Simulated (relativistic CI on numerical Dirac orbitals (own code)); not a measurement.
**Og⁶¹⁺: computed level list**

Method of calculation: Dirac-Coulomb-Breit CI, KLI orbitals optimised for each configuration, QED by a radiative potential, unscaled Slater integrals (own radial code, finite nucleus).

Configurations in the expansion (outside the closed core [Ar] 3d10): 4s2 4p6 4d10 4f11, 4s2 4p6 4d9 4f12, 4s2 4p6 4d8 4f13, 4s2 4p6 4d10 4f10 5s, 4s2 4p6 4d10 4f9 5s2, 4s2 4p5 4d10 4f12, 4s2 4p6 4d10 4f10 5p, 4s2 4p6 4d10 4f9 5s 5p, 4s2 4p6 4d9 4f11 5s, 4s2 4p6 4d9 4f10 5s2, 4s2 4p6 4d8 4f12 5s, 4s2 4p4 4d10 4f13, 4s2 4p6 4d10 4f9 5p2, 4s 4p6 4d10 4f12, 4s2 4p5 4d9 4f13, 4s2 4p6 4d10 4f10 6s, 4p6 4d10 4f13, 4s 4p6 4d9 4f13, 4s 4p5 4d10 4f13, 4s 4p6 4d10 4f11 5s, 4p6 4d10 4f12 5s, 4p6 4d10 4f12 5p, 4p6 4d10 4f11 5s2. Levels of other configurations are missing.

The lowest level is 4s2 4p6 4d10 4f11 4I°_15/2, with 72 % of that term; Hund's rules for 4s2 4p6 4d10 4f11 give 4I° with J = 15/2, in agreement.

```tsv
No.	Configuration	Term	J	E (eV)	%	Next component (%)	Lifetime (s)	jj configuration (%)
1	4s2 4p6 4d10 4f11	4I°	15/2	0.000	72	26 2K°		4f7/2^5 (99)
2	4s2 4p6 4d10 4f11	2G°	9/2	6.438	47	33 4F°		4f7/2^5 (100)
3	4s2 4p6 4d10 4f11	2H°	11/2	9.431	50	39 4G°	7.86e-01	4f7/2^5 (99)
4	4s2 4p6 4d10 4f11	2P°	3/2	10.807	39	38 2D°		4f7/2^5 (100)
5	4s2 4p6 4d10 4f11	2D°	5/2	19.537	59	17 4D°	2.13e-02	4f7/2^5 (98)
6	4s2 4p6 4d10 4f11	2F°	7/2	24.457	52	19 4D°	6.62e-02	4f7/2^5 (98)
7	4s2 4p6 4d10 4f11	4I°	13/2	50.120	90	9 2K°	4.90e-07	4f5/2^5 4f7/2^6 (99)
8	4s2 4p6 4d10 4f11	2H°	9/2	56.406	40	37 4F°	7.28e-07	4f5/2^5 4f7/2^6 (100)
9	4s2 4p6 4d10 4f11	2H°	11/2	58.003	41	36 4G°	1.59e-06	4f5/2^5 4f7/2^6 (99)
10	4s2 4p6 4d10 4f11	4F°	7/2	58.702	61	33 2G°	6.60e-07	4f5/2^5 4f7/2^6 (100)
11	4s2 4p6 4d10 4f11	2K°	15/2	59.202	49	26 4I°	1.21e-06	4f5/2^5 4f7/2^6 (98)
12	4s2 4p6 4d10 4f11	4S°	3/2	59.914	48	25 2D°	7.66e-07	4f5/2^5 4f7/2^6 (100)
13	4s2 4p6 4d10 4f11	4G°	9/2	62.980	68	15 4F°	6.59e-07	4f5/2^5 4f7/2^6 (99)
14	4s2 4p6 4d10 4f11	2D°	5/2	63.732	55	30 4F°	1.57e-06	4f5/2^5 4f7/2^6 (99)
15	4s2 4p6 4d10 4f11	2P°	1/2	65.916	76	24 4D°	1.26e-06	4f5/2^5 4f7/2^6 (100)
16	4s2 4p6 4d10 4f11	2I°	13/2	66.585	72	27 2K°	7.39e-06	4f5/2^5 4f7/2^6 (99)
17	4s2 4p6 4d10 4f11	2I°	11/2	67.553	46	39 2H°	1.84e-06	4f5/2^5 4f7/2^6 (99)
18	4s2 4p6 4d10 4f11	2L°	17/2	68.553	100		2.04e-05	4f5/2^5 4f7/2^6 (100)
19	4s2 4p6 4d10 4f11	4D°	3/2	69.504	44	40 2D°	7.03e-07	4f5/2^5 4f7/2^6 (99)
20	4s2 4p6 4d10 4f11	2F°	5/2	70.521	38	30 4G°	7.15e-07	4f5/2^5 4f7/2^6 (99)
21	4s2 4p6 4d10 4f11	4D°	7/2	70.595	64	13 4G°	1.10e-06	4f5/2^5 4f7/2^6 (98)
22	4s2 4p6 4d10 4f11	2H°	9/2	76.643	55	40 2G°	4.72e-06	4f5/2^5 4f7/2^6 (98)
23	4s2 4p6 4d10 4f11	2G°	7/2	83.376	75	19 2F°	2.92e-06	4f5/2^5 4f7/2^6 (97)
24	4s2 4p6 4d10 4f11	2F°	5/2	97.021	91	5 2D°	1.92e-06	4f5/2^5 4f7/2^6 (98)
25	4s2 4p6 4d10 4f11	4I°	11/2	103.606	73	23 2H°	2.99e-07	4f5/2^4 4f7/2^7 (99)
26	4s2 4p6 4d10 4f11	4I°	9/2	108.025	41	33 2G°	4.21e-07	4f5/2^4 4f7/2^7 (99)
27	4s2 4p6 4d10 4f11	4F°	5/2	113.182	52	33 2D°	3.87e-07	4f5/2^4 4f7/2^7 (100)
28	4s2 4p6 4d10 4f11	4F°	3/2	113.585	33	31 2P°	3.96e-07	4f5/2^4 4f7/2^7 (99)
29	4s2 4p6 4d10 4f11	2G°	7/2	113.674	51	33 4G°	5.63e-07	4f5/2^4 4f7/2^7 (99)
30	4s2 4p6 4d10 4f11	2K°	13/2	113.890	64	27 2I°	6.66e-07	4f5/2^4 4f7/2^7 (99)
31	4s2 4p6 4d10 4f11	2L°	15/2	118.558	73	25 2K°	6.60e-07	4f5/2^4 4f7/2^7 (99)
32	4s2 4p6 4d10 4f11	2F°	7/2	120.285	41	37 4G°	3.13e-07	4f5/2^4 4f7/2^7 (99)
33	4s2 4p6 4d10 4f11	2D°	3/2	120.898	40	34 4D°	5.24e-07	4f5/2^4 4f7/2^7 (99)
34	4s2 4p6 4d10 4f11	4D°	5/2	121.296	39	29 2D°	3.85e-07	4f5/2^4 4f7/2^7 (99)
35	4s2 4p6 4d10 4f11	4D°	1/2	121.549	76	24 2P°	4.69e-07	4f5/2^4 4f7/2^7 (100)
36	4s2 4p6 4d10 4f11	2H°	11/2	122.101	47	46 2I°	6.50e-07	4f5/2^4 4f7/2^7 (100)
37	4s2 4p6 4d10 4f11	2G°	9/2	129.313	61	30 2H°	6.38e-07	4f5/2^4 4f7/2^7 (97)
38	4s2 4p6 4d10 4f11	2F°	7/2	147.457	76	16 2G°	5.10e-07	4f5/2^4 4f7/2^7 (98)
39	4s2 4p6 4d10 4f11	2H°	9/2	159.895	45	37 4I°	2.73e-07	4f5/2^3 4f7/2^8 (99)
40	4s2 4p6 4d10 4f11	2D°	3/2	170.729	53	18 4F°	2.64e-07	4f5/2^3 4f7/2^8 (99)
41	4s2 4p6 4d10 4f11	2F°	5/2	178.688	55	22 4G°	2.34e-07	4f5/2^3 4f7/2^8 (99)
42	4s2 4p6 4d10 4f10 5s	6I	17/2	528.463	47	40 4K	6.69e-07	4f7/2^4 5s (98)
43	4s2 4p6 4d10 4f10 5s	4I	15/2	532.248	36	28 2K	5.76e-08	4f7/2^4 5s (99)
44	4s2 4p6 4d10 4f10 5s	4G	11/2	538.415	47	16 6F	1.54e-08	4f7/2^4 5s (99)
45	4s2 4p6 4d10 4f10 5s	2D	5/2	540.344	29	24 4P	2.02e-08	4f7/2^4 5s (99)
```

Energies count from the lowest computed level; ° marks odd parity; lifetimes are radiative, by E1, M1, E2, M2 decay to levels of this space only; some are left blank where a channel outside the calculation adds to the decay or the decay crosses a small, uncertain gap. Filled j subshells are mostly left out of the jj labels.

The mean weight of the leading LS term, summed over parents, in these 45 levels is 56 %, and that of the leading jj configuration (from the same eigenvectors) 99 %, so jj coupling describes them better and the LS labels are nominal.

At this charge energies of transitions that change n are usually good to better than 1 %, and those within a shell (Δn = 0) to a few per cent.

LS names give the leading component of a level, which can be under half, so a name can repeat, a term be missing and a line seem to break the LS rules.

Run time: the run behind this needed 17 s on one thread (processor not recorded).
